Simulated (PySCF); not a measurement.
Compound: C3H7NO2Si.
Structure used (GFN2-xTB), in Å, numbered top down from 1:
```xyz
14
C3H7NO2Si angstrom
C     -2.1877   -0.8250    0.7505
N     -1.0015   -0.4570    0.9346
C     -0.4577    0.6842    0.3606
C     -1.0953    1.8546    0.2803
O      0.8176    0.5572   -0.0188
Si     1.7785   -0.7353    0.2162
O      3.1093   -0.1597   -0.5068
H     -2.8955   -0.3257    0.0850
H     -2.5346   -1.7010    1.2793
H     -2.1120    1.9577    0.6087
H     -0.5857    2.7304   -0.0739
H      1.2657   -1.9164   -0.4758
H      1.9944   -0.9836    1.6369
H      3.9037   -0.6809   -0.5389
```

Method: PySCF 2.14.0, density-fitted response routines, TDDFT CAM-B3LYP/def2-SVPD, vertical, gas phase, core orbitals frozen in the response.

Ground-to-excited transition dipoles (e·a0, same axes as the geometry; the sign carries no meaning), for the states with f of 0.002 or more among the lowest 7:

```json
{"state": "S1", "E (eV)": "4.320", "μx": "-0.033", "μy": "-0.769", "μz": "0.084"}
{"state": "S2", "E (eV)": "5.162", "μx": "0.143", "μy": "0.549", "μz": "-0.144"}
{"state": "S3", "E (eV)": "6.421", "μx": "-0.043", "μy": "-0.272", "μz": "-0.305"}
{"state": "S4", "E (eV)": "6.758", "μx": "-0.253", "μy": "-0.064", "μz": "-0.068"}
{"state": "S5", "E (eV)": "7.128", "μx": "0.535", "μy": "-0.917", "μz": "0.124"}
{"state": "S6", "E (eV)": "7.174", "μx": "-0.153", "μy": "0.465", "μz": "-0.135"}
{"state": "S7", "E (eV)": "7.302", "μx": "-0.048", "μy": "-0.214", "μz": "0.011"}
```

Q: Work out the oscillator strengths.

A: f = (2/3) ΔE |μ|² with ΔE in hartree (27.2114 eV).

```csv
state,|μ|² (au),|μ| (D),f
S1,0.599,1.97,0.063
S2,0.342,1.49,0.043
S3,0.169,1.04,0.027
S4,0.073,0.69,0.012
S5,1.142,2.72,0.199
S6,0.257,1.29,0.045
S7,0.048,0.56,0.009
```

Q: What angle do the transition dipoles of S1 and S6 make?

A: |cos θ| = |μa·μb| / (|μa| |μb|) = 0.93, so θ ≈ 22° (taken between 0 and 90°, since the signs are arbitrary).

Q: What peak molar absorption coefficient would the strongest computed level give as a lone Gaussian band 0.3 eV wide at half height?

A: ε(max) = 2.175×10⁸ f / FWHM, with the width in cm⁻¹. S5: 2.175×10⁸ × 0.1994 / 2420 ≈ 18000 L mol⁻¹ cm⁻¹.

Hardware: an Arm Neoverse V1 with one thread, on a shared host. Cost: 48 s, 0.92 GiB resident at most.

One conformer stands for the species.
